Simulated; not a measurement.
One arrangement of a pair

The pair of C2H4 (SMILES C=C, atoms 1–6) and C2F4 (SMILES FC(F)=C(F)F, atoms 7–12), both closed shells, in one local arrangement (a lower one may exist), relaxed at PBE0-D4/def2-TZVP:

```
atom    x (Å)    y (Å)    z (Å)
  C1   0.0690   0.6024  -2.8118
  C2   0.1737  -0.0990  -1.6949
  H3   0.9093   1.1550  -3.2181
  H4  -0.8606   0.6514  -3.3685
  H5  -0.6661  -0.6552  -1.2921
  H6   1.1052  -0.1511  -1.1414
  F7   0.5747   1.1090   3.1316
  C8  -0.2923   0.2636   2.6321
  F9  -1.5311   0.5396   2.9559
 C10   0.0487  -0.7645   1.8781
 F11   1.2880  -1.0407   1.5524
 F12  -0.8182  -1.6104   1.3768
```

Computed with an electronic-structure code (basis: def2-TZVPPD, with def2-QZVPPD for the basis limit); correlated methods freeze the cores. B3LYP uses VWN-RPA correlation. Extrapolation: Hartree–Fock as exp(−7.88 √X), correlation as X^−2.97. Interaction energies count from these two fragments, frozen as in the pair, with the counterpoise correction; negative means bound.

(1) What is the interaction energy by CCSD(T) at an estimated basis limit (MP2 extrapolated from triple and quadruple zeta, plus CCSD(T) − MP2 in triple zeta)? (An estimate is asked for; the value comes from the calculation.)

The T1 diagnostic stays at or below 0.014.

## Answers

(1) By the calculation: -0.96 kcal/mol. Hartree–Fock alone gives 0.36 kcal/mol at the basis limit, so without correlation the pair would not bind at this distance. It counts from the two fragments frozen as in the pair.

The same quantity by other methods in triple zeta, and each one's difference from that estimate:
```tsv
method	E_int (kcal/mol)	difference
PBE-D4	-1.03	-0.07
revPBE-D4	-0.68	0.28
BLYP-D4	-0.67	0.29
r2SCAN-D4	-0.93	0.02
B97M-V	-0.87	0.09
PBE0-D4	-0.93	0.03
B3LYP-D4	-0.82	0.14
HSE06-D4	-0.93	0.03
wB97X-V	-0.99	-0.03
wB97M-V	-0.90	0.06
B2PLYP	-0.25	0.71
HF	0.36	1.32
MP2	-0.88	0.08
CCSD	-0.68	0.28
CCSD(T)	-0.87	0.09
```
Differences are method less estimate.

Basis-set superposition shift (counterpoise-corrected less uncorrected): CCSD(T) 0.54; MP2 0.53; HF 0.09; PBE0-D4 0.10; wB97M-V 0.10 kcal/mol.

For scale, one of the runs: CCSD(T)/def2-TZVPPD, 376 basis functions, launched by `dft run in.yaml --threads 2 --pin off --events-out ev --progress --plain --max-ram 32768MiB --backend cuda --devices 0, --max-vram 18GiB`. Hardware: 2 CPU threads of an AMD EPYC 7R13 and a share of one NVIDIA H100, shared host. Wall time 19 s; peak host memory 0.86 GiB.
